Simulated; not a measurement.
FGe, charge +1, singlet, at a GFN2-xTB geometry (a state made from the parent by changing its charge); the program with WB97X-V/def2-TZVP.

The program was given this input:
Input:
```yaml
crystal:
  periodic: [false, false, false]
  atoms:
    - {symbol: F, position_ang: [-0.00000000, -0.00000000, -1.32970099]}
    - {symbol: Ge, position_ang: [0.00000000, 0.00000000, 0.37397840]}
basis:
  gaussian:
    orbitals: def2-TZVP
hamiltonian:
  xc: {name: wB97X-V}
total_charge: 1
```

**Question.** Write the output that the program gives for this input, abridged.

**Answer.** 
```
Functional definition: wB97X-V
545 factors; their error is unknown
89 factors; integrals over basis functions are off by at most 1.2e-4 eV
mean field evaluation 1: about -59207.7236 eV, gradient 9.9e1 eV
mean field evaluation 2: about -59102.3901 eV, gradient 2.4e2 eV
mean field evaluation 4: about -59222.1065 eV, gradient 4.4e0 eV
mean field evaluation 8: about -59222.3163 eV, gradient 9.9e-2 eV
mean field -59222.31631455 eV, -2176.3799822321 hartree, gradient 7.0e-5 eV, S^2 0.000000; 0 other end points of the search recorded, 0 dependent functions left out
reference -59222.31631346 eV, -2176.3799821917 hartree; 20, 20 occupied and 59, 59 virtual orbitals, 545 factors
Total energy: -59222.31631346 eV, -2176.3799821917 hartree
```
